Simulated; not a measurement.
Total energies of AlCl2(vinyl) (C2H3AlCl2) from the program at PBE-D4/def2-TZVP, gas phase (1 Eh = 27.2114 eV = 2625.5 kJ/mol). The reference geometry is relaxed at PBE0-D4/def2-SVP.

| state | geometry | energy (Eh) |
| --- | --- | --- |
| charge 0 singlet | reference | -1240.42204 |
| charge 1 doublet | reference | -1240.04594 |
| free Al atom (doublet) | – | -242.22759 |
| free Cl atom (doublet) | – | -459.95840 |
| free C atom (triplet) | – | -37.79597 |
| free H atom (doublet) | – | -0.49962 |

Task: Work out the vertical ionisation energy to the doublet.

Result: E(charge 1 doublet) − E(charge 0 singlet) = -1240.04594 − (-1240.42204) = 0.37610 Eh = 10.23 eV. For comparison, −ε of the highest occupied level is 7.39 eV at this level, 2.84 eV less.

Task: What is the binding energy per atom against free atoms?

Result: Atoms: 1 × (-242.22759) + 2 × (-459.95840) + 2 × (-37.79597) + 3 × (-0.49962) = -1239.23519 Eh. Binding: -1239.23519 − (-1240.42204) = 1.18685 Eh = 32.30 eV, or 4.04 eV for each of 8 atoms (no zero-point energy, no counterpoise term).

At PBE-D4/def2-TZVP the gap within one spin of the charge 1 doublet nearly closes, so an electron or hole may be smeared out by delocalisation error.

Time and hardware: of two timed runs behind this (PBE-D4/def2-TZVP single point; inputs of 8 atoms), the shorter needed 1.6 s of wall time and the longer 6.5 s, on 4 threads of Arm Neoverse V2. Launch command: `dft run in.yaml --threads 4 --pin off --events-out ev --progress --plain --max-ram 3916MiB`. The hosts were shared with other jobs. The program was a development build.
